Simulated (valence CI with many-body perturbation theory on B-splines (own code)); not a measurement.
## Rf⁴⁰⁺ in three bases

Calculated by valence CI with perturbative core correlation (CI+MBPT): four valence electrons over a frozen Dirac-Fock core [Kr] 4d10 4f14, radial functions for each j: 9 s, 9 p, 8 d, 6 f, 3 g, 1 h, with the one-electron correlation potential Σ1 (screened to all orders), the two-electron term Σ2, the three-electron term Σ3, Breit, model QED; selected single and double excitations, second order for the rest, scaled by the run's own slope (own B-spline code, finite nucleus).

No measured spectrum was set against this ion. As an estimate, large intervals hold to a few tenths of a per cent, small ones and those within an open d or f shell to about a per cent. The list stops below the first excitations out of the core. The start configuration was taken from a lighter ion of the sequence.

The reference run has the lowest level (5s^2 5p1/2^2) J=0 and an ionisation energy of 1662.09 eV. Its largest variational space holds 14911 state functions.

Levels are named by their leading jj configuration (3d3/2^4 stands for four electrons in 3d with j = 3/2), which in mixed levels can hold well under half, so a name can repeat and another be missing.

Changed runs:
A. basis 6 s, 6 p, 5 d, 3 f, 1 g
B. basis 5 s, 5 p, 4 d, 2 f

Excitation energies of the reference run in cm⁻¹, and shifts in cm⁻¹:

```json
{"Level": "(5s^2 5p1/2 5p3/2) J=1", "Reference": "1281050", "A": "-188", "B": "-435"}
{"Level": "(5s^2 5p1/2 5p3/2) J=2", "Reference": "1306660", "A": "-83", "B": "-66"}
{"Level": "(5s 5p1/2^2 5p3/2) J=2", "Reference": "2033190", "A": "-203", "B": "-352"}
{"Level": "(5s 5p1/2^2 5p3/2) J=1", "Reference": "2118730", "A": "-43", "B": "+114"}
{"Level": "Ionisation energy (eV)", "Reference": "1662.09", "A": "-0.06", "B": "-0.14"}
```

Time and hardware: 3 timed runs behind this took 67 to 92 s of wall time each, on one thread of Arm Neoverse V1. The hosts were shared with other jobs, which can slow a run.
